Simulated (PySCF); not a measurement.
## Dipole response of Po (polonium, neutral)

[Xe] 4f14 5d10 6s2 6p4, high-spin 3P determinant. All numbers are calculated (PySCF 2.14, scalar relativity through the core potential, in aug-cc-pVQZ-PP with ECP60MDF). Coupled (time-dependent) response in atomic units; α is the mean over directions.

| method | mean α (bohr³) | α xx, yy, zz | C₆ (like pair) | S(−4) |
| --- | --- | --- | --- | --- |
| BLYP | 49.78 | 45.71, 57.91, 45.71 | 611.4 | 674.3 |
| TPSS | 48.39 | 44.46, 56.26, 44.46 | 601.1 | 592.5 |

S(−4) is the Cauchy moment in α(ω) = α(0) + S(−4) ω² + …

Reference α: 44 ± 4 bohr³ (recommended; Schwerdtfeger and Nagle, table of static dipole polarizabilities (2023 update)). Published C₆: 424.0 (Gould and Bucko (2016)).

Spin-orbit coupling is absent.

α(iu) at TPSS:

```
u (hartree)  α(iu) (bohr³)
          0          48.39
     0.0500          46.97
      0.100          43.35
      0.200          34.08
      0.300          26.10
      0.500          16.09
      0.750          9.982
       1.00          6.914
       1.50          4.046
       2.00          2.735
       3.00          1.525
       5.00         0.6715
```

The components differ because the open shell of this determinant is not spherical; for a pure term their mean is the scalar polarisability.

Energies and moments cover only the electrons outside the core potential. Spin-orbit coupling is strong in this species (close to jj coupling), so the high-spin LS determinant is a model state, not a physical level.
